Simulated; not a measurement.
Values are calculated unless marked as measured or tabulated.
Charge is removed step by step from the 4s1/2 level of Am, starting from [Rn] 5f7 7s2. Level of theory: Dirac Kohn-Sham, PBE, spin-unpolarised, spherical densities, finite nucleus; open shells fill j = l - 1/2 first; Fermi nuclear charge, rms radius 5.9048 fm (a radial shooting solver on a logarithmic mesh with Libxc functionals).

removed (e)  E - E(0) (eV)  eigenvalue (eV)  E minus straight line (eV)
0                    0.000          -1563.3                       0.000
0.25                391.95          -1572.4                      -3.523
0.5                 786.21          -1581.7                      -4.738
0.75                1182.8          -1591.3                      -3.581
1                   1581.9          -1601.1                       0.000

Removing the whole electron costs 1581.9 eV by Delta-SCF, against 1563.3 eV from minus the eigenvalue at the starting occupation. Slater's transition state (half an electron removed) gives 1581.7 eV. Integrating minus the eigenvalue over the occupation (Janak's theorem) gives 1581.9 eV. The mean slope of the eigenvalue, de/dn, is 37.8 eV per electron.

Run times: 5 timed runs behind this needed 0.19 to 0.21 s of wall time each (median 0.2 s), on one thread of Arm Neoverse V2. The hosts were shared, so the times are rough.
